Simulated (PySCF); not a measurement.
The numbers are results of ωB97X-D3(BJ)/def2-TZVP // PBE0-D3(BJ)/def2-SVP (PySCF), not measurements. All species are isolated molecules in the gas phase. One relaxed conformer stands for a flexible species; it need not be the lowest. Excitations are Tamm–Dancoff values on a coarser integration grid. The basis has no diffuse functions, so Rydberg states are missing or too high.

Reference species (SMILES): `c1c[nH]c(-c2cccs2)c1` (N–C–C–S torsion 0°) (neutral, multiplicity 1).

```
Quantity                                      Result
-------------------------------------------  -------
brightest of the four lowest singlets (TDA)  4.60 eV
T1 excitation (TDA)                          2.92 eV
S1 oscillator strength                         0.613
S1 excitation (TDA)                          4.60 eV
```

Changed species: `CB1C=CC=C1c1cccs1` (C–C–C–S torsion 5°) (E = B(C); the reference has E = [NH]).

Problem. Give the shifts of the brightest of the four lowest singlets (TDA), T1 excitation (TDA), S1 oscillator strength and S1 excitation (TDA).

Solution. the brightest of the four lowest singlets (TDA) increases by 0.34 eV, to 4.94 eV; the T1 excitation (TDA) falls by 1.62 eV, to 1.30 eV; the S1 oscillator strength falls by 0.529, to 0.084; the S1 excitation (TDA) falls by 2.11 eV, to 2.49 eV.
